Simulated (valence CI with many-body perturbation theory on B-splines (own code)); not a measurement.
**E1 transitions of Rn54+**

Calculated by relativistic CI+MBPT: four valence electrons over a frozen Dirac-Fock core [Ar] 3d10, a basis of 11 s, 11 p, 10 d, 8 f, 5 g, 2 h functions for each j, with the one-electron correlation potential Σ1 (screened to all orders), the two-electron term Σ2, the three-electron term Σ3, Breit, model QED; selected single and double excitations, second order for the rest, scaled by the run's own slope (own B-spline code, finite nucleus).

The last digits are not significant, and no measured levels were compared; by estimate large intervals hold to a few tenths of a per cent, small ones and those within an open d or f shell to about a per cent. Among the levels kept, up to 430 cm⁻¹ of a level comes from second order outside the variational space, and about a tenth of that is noise between levels of different J, which matters for small intervals.

Lines 1 to 50 of 583 in falling wavelength, among levels below 8642.9 × 10³ cm⁻¹, chosen from the strongest by gf and those to the six lowest levels. Wavelengths and rates use the calculated energies. Electric multipoles are in the length gauge, E1 and E2 with the static RPA response of the core. Weak lines are less certain than strong ones. Lines between different terms over intervals too small for the method are left out, as are lines whose strength nearly cancels. The highest levels of a list are the least certain.

Levels are named by their leading jj configuration (3d3/2^4 stands for four electrons in 3d with j = 3/2), which in mixed levels can hold well under half, so a name can repeat and another be missing. Letters in brackets count levels of one name in rising energy.

```
λ vac (Å)                           Upper                           Lower   A (s⁻¹)  log gf  Branch %
    170.2              (4s^2 4p3/2^2) J=2          (4s 4p1/2^2 4p3/2) J=1  3.38e+07   -3.13      19.1
    136.4              (4s^2 4p3/2^2) J=2          (4s 4p1/2^2 4p3/2) J=2  4.14e+07   -3.24      23.4
    119.1          (4s 4p1/2 4d3/2^2) J=3              (4s^2 4d3/2^2) J=2  1.30e+10   -0.71       1.1
    111.0      (4s 4p1/2 4p3/2 4d3/2) J=4          (4s^2 4p3/2 4d3/2) J=3  1.59e+10   -0.58      27.8
    110.2      (4s 4p1/2 4d3/2 4d5/2) J=5          (4s^2 4d3/2 4d5/2) J=4  1.88e+10   -0.43       9.3
    104.9  (4s 4p1/2 4p3/2 4f5/2) J=4 [b]          (4s^2 4p3/2 4f5/2) J=3  1.14e+10   -0.77       0.9
    102.8  (4s 4p1/2 4d3/2 4d5/2) J=3 [b]          (4s^2 4d3/2 4d5/2) J=3  1.43e+10   -0.80       1.9
    102.3          (4s 4p1/2 4d5/2^2) J=5              (4s^2 4d5/2^2) J=4  2.48e+10   -0.37       1.9
    102.0      (4s 4p1/2 4p3/2 4f7/2) J=6          (4s^2 4p3/2 4f7/2) J=5  2.67e+10   -0.27       7.8
    101.6      (4s 4p1/2 4p3/2 4f5/2) J=5          (4s^2 4p3/2 4f7/2) J=4  1.46e+10   -0.61       1.8
    101.5  (4s 4p1/2 4p3/2 4f7/2) J=5 [b]          (4s^2 4p3/2 4f5/2) J=4  2.14e+10   -0.44       4.1
    101.0      (4s 4p1/2 4p3/2 4d5/2) J=5          (4s^2 4p3/2 4d5/2) J=4  2.39e+10   -0.40     100.0
    100.4          (4s 4p1/2^2 4p3/2) J=2          (4s^2 4p1/2 4p3/2) J=2  1.87e+10   -0.85      46.4
    99.63       (4p1/2^2 4p3/2 4d5/2) J=4  (4s 4p1/2 4p3/2 4d5/2) J=3 [c]  1.69e+10   -0.65       1.6
    99.01  (4s 4p1/2 4p3/2 4d5/2) J=4 [c]          (4s^2 4p3/2 4d5/2) J=3  1.63e+10   -0.67       1.0
    98.99  (4s 4p1/2 4p3/2 4f5/2) J=4 [a]          (4s^2 4d3/2 4d5/2) J=4  1.32e+10   -0.76       0.7
    98.70          (4s 4p1/2^2 4f5/2) J=3          (4s^2 4p1/2 4f5/2) J=2  2.92e+10   -0.53       6.5
    98.64       (4p1/2^2 4p3/2 4d5/2) J=3  (4s 4p1/2 4p3/2 4d5/2) J=2 [d]  2.09e+10   -0.67       1.1
    98.57          (4s 4p1/2 4p3/2^2) J=3              (4s^2 4p3/2^2) J=2  2.26e+10   -0.64       4.8
    98.46          (4s 4p1/2 4d5/2^2) J=3              (4s^2 4d5/2^2) J=2  2.72e+10   -0.56       1.7
    98.43          (4s 4p1/2^2 4d5/2) J=3          (4s^2 4p1/2 4d5/2) J=3  2.00e+10   -0.69       3.9
    97.97  (4s 4p1/2 4p3/2 4f5/2) J=4 [d]          (4s^2 4p3/2 4f5/2) J=4  1.23e+10   -0.80       0.8
    97.54          (4s 4p1/2^2 4d5/2) J=3          (4s^2 4p1/2 4d5/2) J=2  2.81e+10   -0.55       5.5
    96.83           (4p1/2^2 4p3/2^2) J=2      (4s 4p1/2 4p3/2^2) J=2 [b]  2.10e+10   -0.83       1.1
    96.59       (4p1/2^2 4p3/2 4d5/2) J=3  (4s 4p1/2 4p3/2 4d5/2) J=3 [d]  2.43e+10   -0.62       1.3
    96.28          (4s 4p1/2^2 4p3/2) J=2          (4s^2 4p1/2 4p3/2) J=1  2.17e+10   -0.82      53.6
    96.26          (4s 4p1/2^2 4f7/2) J=4          (4s^2 4p1/2 4f7/2) J=4  2.29e+10   -0.54       7.3
    96.06          (4s 4p1/2^2 4f7/2) J=4          (4s^2 4p1/2 4f7/2) J=3  3.78e+10   -0.33      12.0
    96.03  (4s 4p1/2 4p3/2 4f7/2) J=4 [b]          (4s^2 4p3/2 4f7/2) J=4  1.55e+10   -0.72       1.8
    95.78  (4s 4p1/2 4p3/2 4d3/2) J=3 [c]          (4s^2 4p3/2 4d3/2) J=3  2.50e+10   -0.62       1.0
    95.70      (4s 4p1/2 4d5/2^2) J=2 [b]              (4s^2 4d5/2^2) J=2  2.99e+10   -0.69       2.2
    95.17          (4s 4p1/2^2 4d3/2) J=1          (4s^2 4p1/2 4d3/2) J=2  4.37e+10   -0.75      46.5
    94.88       (4p1/2^2 4p3/2 4d5/2) J=4  (4s 4p1/2 4p3/2 4d5/2) J=4 [b]  1.45e+10   -0.75       1.4
    94.51      (4s 4p1/2 4d5/2^2) J=4 [b]              (4s^2 4d5/2^2) J=4  2.76e+10   -0.48       1.6
    94.41  (4s 4p1/2 4p3/2 4d5/2) J=2 [c]          (4s^2 4p3/2 4d5/2) J=1  2.98e+10   -0.70       1.4
    94.23       (4p1/2^2 4p3/2 4d3/2) J=2  (4s 4p1/2 4p3/2 4d3/2) J=2 [b]  2.75e+10   -0.74       3.1
    94.12       (4p1/2^2 4p3/2 4d3/2) J=3  (4s 4p1/2 4p3/2 4d3/2) J=3 [c]  3.20e+10   -0.53       2.0
    93.80          (4s 4p1/2^2 4f5/2) J=2          (4s^2 4p1/2 4f5/2) J=3  4.42e+10   -0.54       7.1
    93.37          (4s 4p1/2^2 4f7/2) J=3          (4s^2 4p1/2 4f7/2) J=4  4.43e+10   -0.39      12.6
    93.12          (4s 4p1/2^2 4f5/2) J=3          (4s^2 4p1/2 4f5/2) J=3  2.70e+10   -0.61       6.0
    92.91  (4s 4p1/2 4p3/2 4d5/2) J=2 [b]          (4s^2 4p3/2 4d5/2) J=2  2.51e+10   -0.79       2.7
    92.40  (4s 4p1/2 4p3/2 4f7/2) J=3 [d]          (4s^2 4p3/2 4f7/2) J=2  3.03e+10   -0.57       1.5
    92.27  (4s 4p1/2 4d3/2 4d5/2) J=3 [d]          (4s^2 4d3/2 4d5/2) J=4  1.68e+10   -0.82       0.6
    92.13       (4p1/2^2 4p3/2 4d5/2) J=1  (4s 4p1/2 4p3/2 4d5/2) J=2 [c]  5.66e+10   -0.67       3.7
    91.87  (4s 4p1/2 4p3/2 4f7/2) J=4 [c]          (4s^2 4p3/2 4f5/2) J=4  1.59e+10   -0.74       1.1
    91.82          (4s 4p1/2^2 4d3/2) J=2          (4s^2 4p1/2 4d3/2) J=2  3.12e+10   -0.70      33.3
    91.30       (4p1/2^2 4p3/2 4d5/2) J=2  (4s 4p1/2 4p3/2 4d5/2) J=2 [b]  3.64e+10   -0.64       2.6
    91.25          (4s 4p1/2^2 4d5/2) J=2          (4s^2 4p1/2 4d5/2) J=3  4.85e+10   -0.52       9.0
    91.24  (4s 4p1/2 4p3/2 4f5/2) J=2 [c]          (4s^2 4p3/2 4f5/2) J=1  2.79e+10   -0.76       1.1
    90.59  (4s 4p1/2 4p3/2 4d5/2) J=3 [d]          (4s^2 4p3/2 4d5/2) J=3  2.88e+10   -0.61       1.2
```

A run of the calculation behind this needed 2.9 min on one thread of Arm Neoverse V1. The host was shared with other jobs, which can slow a run.
